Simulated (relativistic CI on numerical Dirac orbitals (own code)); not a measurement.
## Sensitivity of the levels of Np L to α

Method of calculation: Dirac-Coulomb-Breit CI, KLI orbitals optimised for each configuration, derivatives by finite differences, unscaled Slater integrals, QED left out (own radial code, finite nucleus).

CI space (outside the closed core [Ar] 3d10): 4s2 4p6 4d8, 4s2 4p6 4d7 4f, 4s2 4p5 4d9, 4s2 4p4 4d10, 4s2 4p5 4d8 4f, 4s 4p6 4d9, 4s 4p6 4d8 4f, 4p6 4d10. Levels of other configurations are missing.

With x = (α/α₀)² − 1 an excitation energy changes as ω = ω₀ + qx; K = 2q/ω₀ is the relative enhancement. Terms are leading LS components, so labels can repeat.

Lowest level 4s2 4p6 4d8 3F_4.

```tsv
Level	ω₀ (cm⁻¹)	q (cm⁻¹)	K
4s2 4p6 4d8 1D_2	39245	364.3	0.0186
4s2 4p6 4d8 1S_0	132932	7473	0.112
4s2 4p6 4d8 3F_3	459259	486800	2.12
4s2 4p6 4d8 3P_2	502083	488500	1.95
4s2 4p6 4d8 3P_1	522107	489000	1.87
4s2 4p6 4d8 1G_4	526168	483800	1.84
4s2 4p6 4d8 3F_2	951979	975000	2.05
4s2 4p6 4d8 3P_0	1062153	973000	1.83
4s2 4p6 4d7 4f 3G°_4	2287095	17880	0.0156
4s2 4p6 4d7 4f 5G°_5	2301595	25350	0.022
4s2 4p6 4d7 4f 3F°_3	2307637	49620	0.043
4s2 4p6 4d7 4f 3P°_2	2316144	25180	0.0217
4s2 4p6 4d7 4f 3F°_2	2326261	29880	0.0257
```

At this charge energies of transitions that change n are usually good to better than 1 %, and those within a shell (Δn = 0) to a few per cent.
